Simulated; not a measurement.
All-electron atom: Am XXIV in [Xe] 4f14 5d4. Method: scalar-relativistic Kohn-Sham, BLYP, spin-polarised, spherical densities, finite nucleus; open shells are filled with parallel spins first (spin-orbit coupling, left out, can overturn this in heavy ions); Fermi nuclear charge, rms radius 5.9048 fm; computed with a radial shooting solver on a logarithmic mesh with Libxc functionals.

Radial electron density D(r) = 4 pi r^2 rho(r):

| r (bohr) | D(r) (e/bohr) | spin D(r) |
|---|---|---|
| 0.0006069 | 13.62 | -0.000181 |
| 0.0006898 | 16.16 | -0.000214 |
| 0.0007903 | 19.32 | -0.000255 |
| 0.0008982 | 22.80 | -0.000299 |
| 0.001029 | 27.08 | -0.000353 |
| 0.001179 | 32.04 | -0.000415 |
| 0.00134 | 37.38 | -0.000481 |
| 0.001535 | 43.82 | -0.000559 |
| 0.001745 | 50.63 | -0.000639 |
| 0.001999 | 58.65 | -0.000732 |
| 0.00229 | 67.45 | -0.000830 |
| 0.002603 | 76.35 | -0.000926 |
| 0.002982 | 86.31 | -0.00103 |
| 0.003389 | 95.93 | -0.00112 |
| 0.003883 | 106.1 | -0.00121 |
| 0.004449 | 115.7 | -0.00129 |
| 0.005056 | 123.9 | -0.00134 |
| 0.005793 | 131.0 | -0.00136 |
| 0.006584 | 135.8 | -0.00136 |
| 0.007543 | 138.4 | -0.00130 |
| 0.008642 | 138.3 | -0.00118 |
| 0.009822 | 136.0 | -0.000943 |
| 0.01125 | 131.6 | -0.000446 |
| 0.01279 | 126.8 | 0.000493 |
| 0.01465 | 122.7 | 0.00251 |
| 0.01679 | 121.4 | 0.00659 |
| 0.01908 | 124.4 | 0.0140 |
| 0.02186 | 132.9 | 0.0286 |
| 0.02484 | 145.6 | 0.0530 |
| 0.02846 | 161.9 | 0.0972 |
| 0.03261 | 177.1 | 0.170 |
| 0.03706 | 186.5 | 0.274 |
| 0.04246 | 187.7 | 0.433 |
| 0.04865 | 179.3 | 0.646 |
| 0.05529 | 166.0 | 0.884 |
| 0.06335 | 153.0 | 1.14 |
| 0.072 | 148.4 | 1.34 |
| 0.08249 | 155.2 | 1.41 |
| 0.0945 | 169.7 | 1.25 |
| 0.1074 | 180.7 | 0.891 |
| 0.1231 | 179.1 | 0.387 |
| 0.1399 | 162.0 | 0.0250 |
| 0.1602 | 135.6 | 0.0590 |
| 0.1836 | 115.9 | 0.693 |
| 0.2086 | 113.1 | 1.67 |
| 0.239 | 123.0 | 2.56 |
| 0.2717 | 131.1 | 2.65 |
| 0.3113 | 125.1 | 1.75 |
| 0.3566 | 102.6 | 0.448 |
| 0.4053 | 75.96 | -0.0434 |
| 0.4643 | 53.55 | 1.14 |
| 0.5278 | 41.79 | 3.70 |
| 0.6046 | 35.21 | 6.60 |
| 0.6927 | 28.67 | 8.00 |
| 0.7873 | 20.57 | 7.28 |
| 0.902 | 11.74 | 5.02 |
| 1.025 | 5.532 | 2.75 |
| 1.175 | 1.913 | 1.10 |
| 1.346 | 0.4929 | 0.320 |
| 1.529 | 0.1023 | 0.0735 |
| 1.752 | 0.01343 | 0.0106 |
| 1.991 | 0.001339 | 0.00114 |

D(r) has 4 maxima, at r = 0.00804, 0.0405, 0.114, 0.278 bohr, and minima at 0.0164, 0.0714, 0.200 bohr, inside which lie 1.83, 10.79, 30.25 electrons.

Cost: the calculation behind this needed 0.35 s of wall time on one thread (processor not recorded).
